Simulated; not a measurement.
Reactions of `[SiH3]O[SiH2][SiH3]`.

Isolated molecules relaxed with PBE0-D4/def2-TZVP; ΔE leaves out vibrations. CCSD(T)/CBS is the MP2 limit (def2-TZVPP, def2-QZVPP) plus CCSD(T) − MP2 in def2-TZVPP, frozen cores. This one scheme is used for every species. Functionals use def2-TZVPP. No spin–orbit coupling; open shells (•) take unrestricted orbitals. One conformer a species, not always the lowest.

```csv
reaction,ωB97M-V (kJ/mol),PBE-D4 (kJ/mol),CCSD(T)/CBS(def2) (kJ/mol)
`[SiH3]O[SiH2][SiH3]` + `O[SiH3]` → `[SiH3]O[SiH2]O[SiH3]` + SiH₄,-141,-112,-139
`[SiH3]O[SiH2][SiH3]` + `CSB(O)CF` → `F[SiH2]O[SiH2][SiH3]` + `CSB(C)O`,-262,-249,-270
`[SiH3]O[SiH2][SiH3]` + `[NH2][AlH2]` → `[AlH2][NH][SiH2]O[SiH3]` + SiH₄,-85,-62,-82
`[SiH3]O[SiH2][SiH3]` + `F[C](F)F`• → `[SiH3]O[SiH][SiH3]`• + `FC(F)F`,-79,-82,-81
`[SiH3]O[SiH2][SiH3]` + `OC1=C[SiH]1Cl` → `O[SiH2][SiH2]O[SiH3]` + `Cl[SiH]1C=C1`,-124,-104,-132
`[SiH3]O[SiH2][SiH3]` + CH₃SH → `CS[SiH2][SiH3]` + `O[SiH3]`,41,26,40
`[SiH3]O[SiH2][SiH3]` + `CN[SiH2]Cl` → `CN([SiH3])[SiH2]Cl` + `[SiH3]O[SiH3]`,-58,-34,-57
`[SiH3]O[SiH2][SiH3]` + `CCNCF` → `FC[SiH2]O[SiH3]` + `CCN[SiH3]`,-60,-35,-56
`[SiH3]O[SiH2][SiH3]` + `[SiH3]`• → `[SiH3]O[SiH][SiH3]`• + SiH₄,-11,-16,-9
`[SiH3]O[SiH2][SiH3]` + `CCC` → `CC[SiH2]O[SiH3]` + `C[SiH3]`,-51,-33,-45
```

Largest T1 diagnostic: 0.015, for `[SiH3]O[SiH][SiH3]`•.

Wall times of runs on species here (4 to 15 atoms): PBE-D4/def2-TZVPP single point (27 runs), 0.4 to 9.5 s each on 2 to 4 threads, plus one NVIDIA H100 GPU for one of the runs; PBE0-D4/def2-TZVP vibrational analysis (22 runs), 7.5 s to 5 min each on 2 to 4 threads. They ran on various AMD EPYC, Arm Neoverse and Intel Xeon processors (where recorded). Some hosts and some GPUs were shared, so the times are rough. The program was a development build.
